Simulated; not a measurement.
A set of 12 reactions (ligand exchange), with CCSD(T)/CBS values in kJ/mol:

```json
{"reaction": "`NBCN` + CH₃OH → `COBCN` + NH₃", "ΔE": "-16.0"}
{"reaction": "`[NH2][InH][Cl]` + H–F → `[F][InH][Cl]` + NH₃", "ΔE": "-41.4"}
{"reaction": "`[F][In]` + HCl → `[Cl][In]` + H–F", "ΔE": "-48.6"}
{"reaction": "`[GeH3][SiH2][SiH2][SiH2][GeH2][GeH3]` + `C[NH][InH2]` → `C[N]([GeH3])[InH2]` + `[GeH3][SiH2][SiH2][SiH2][GeH3]`", "ΔE": "28.4"}
{"reaction": "`C[SiH](Cl)I` + H–F → `F[SiH](Cl)I` + CH₄", "ΔE": "-127.5"}
{"reaction": "`O[SiH](S)[SiH2][SiH3]` + `NC(N)=O` → `NC(=O)N[SiH3]` + `O[SiH]([SiH3])S`", "ΔE": "-44.8"}
{"reaction": "`[CH3][Sc]([Cl])[Cl]` + `O[SiH3]` → `[SiH3][O][Sc]([Cl])[Cl]` + CH₄", "ΔE": "-227.4"}
{"reaction": "`F[SiH2]C(F)Cl` + `[OH][GeH3]` → `F[SiH2][O][GeH3]` + `FCCl`", "ΔE": "-152.9"}
{"reaction": "`[CH3][AlH][NH][SiH2]C` + `FCS` → `[CH3][AlH][S]CF` + `C[SiH2]N`", "ΔE": "-6.0"}
{"reaction": "`B[SiH](F)Br` + `C=N` → `B[SiH](Br)N=C` + H–F", "ΔE": "79.8"}
{"reaction": "`SC[NH][GeH3]` + `OCBCl` → `ClBC[O][GeH3]` + `NCS`", "ΔE": "-1.1"}
{"reaction": "`N[SiH2][SiH](O)F` + `[SiH3]S` → `N[SiH2]S[SiH3]` + `O[SiH2]F`", "ΔE": "-93.4"}
```

Computed with an electronic-structure code on PBE0-D4/def2-TZVP structures; ΔE is electronic, products minus reactants. CBS: MP2 limit from def2 TZ/QZ plus the TZ coupled-cluster correction, frozen cores. This one scheme is used for every species. DFT in def2-TZVPP. B3LYP here is the variant with VWN-RPA as its local correlation; programs differ in this. Elements past krypton have def2 core potentials. For Br, Ge, I, In, Sc outer-core shells are correlated without core-valence functions, which leaves a few kJ/mol of doubt a bond. Scalar relativity is left out up to krypton. One conformer a species, not always the lowest. Close contacts that the SMILES don't draw, and that count in the energies: Br···B 2.66 Å in `B[SiH](F)Br`; Br···B 2.40 Å in `B[SiH](Br)N=C`.

Task: Give the mean, mean absolute and largest difference (level minus CCSD(T)/CBS, kJ/mol) for: PBE0-D4, ωB97X-V, ωB97M-V, PBE, r2SCAN, B3LYP, HF/def2-TZVPP, SCS-MP2/def2-TZVPP, CCSD/def2-TZVPP, CCSD(T)/def2-TZVPP, MP2/def2-QZVPP, SCS-MP2/def2-QZVPP, HF/CBS(def2), CCSD/CBS(def2). (Best estimate.)

Result: Computed: 
```csv
level,mean,mean absolute,largest
PBE0-D4,3.8,7.4,16.5
ωB97X-V,0.9,4.3,-10.9
ωB97M-V,0.6,3.4,-8.3
PBE,5.8,9.8,20.1
r2SCAN,0.6,5.0,-13.3
B3LYP,0.1,6.2,-15.5
HF/def2-TZVPP,-8.1,13.8,32.9
SCS-MP2/def2-TZVPP,-3.4,4.9,-9.3
CCSD/def2-TZVPP,-0.5,3.0,7.7
CCSD(T)/def2-TZVPP,-0.1,1.8,3.9
MP2/def2-QZVPP,-2.9,4.0,-11.5
SCS-MP2/def2-QZVPP,-3.6,4.7,-9.7
HF/CBS(def2),-8.8,15.0,34.4
CCSD/CBS(def2),-0.3,1.8,6.0
```

The largest T1 diagnostic in the set is 0.018, for `[F][In]` (customary mark 0.02).

CCSD(T)/CBS is a level of theory with its own doubt, and the functionals carry their triple-zeta basis error, so these figures describe this set and don't rank the functionals.

Wall-clock times of runs on species here (2 to 20 atoms): PBE0-D4/def2-TZVPP single point (43 runs), 0.15 to 6 s each on 2 to 4 threads, plus one NVIDIA H100 GPU for 3 of the runs; wB97M-V/def2-TZVPP single point (43 runs), 0.55 to 20 s each on 2 to 4 threads, plus one NVIDIA H100 GPU for 3 of the runs; MP2/def2-QZVPP single point (32 runs), 3.3 to 31 s each on 2 to 4 threads, plus one NVIDIA H100 GPU for 3 of the runs; PBE0-D4/def2-TZVP vibrational analysis (34 runs), 1.2 s to 2.9 min each on 2 to 4 threads, plus one NVIDIA H100 GPU for one of the runs. They ran on various AMD EPYC, Arm Neoverse and Intel Xeon processors (where recorded). Some hosts and some GPUs were shared with other jobs. The program was a development build.
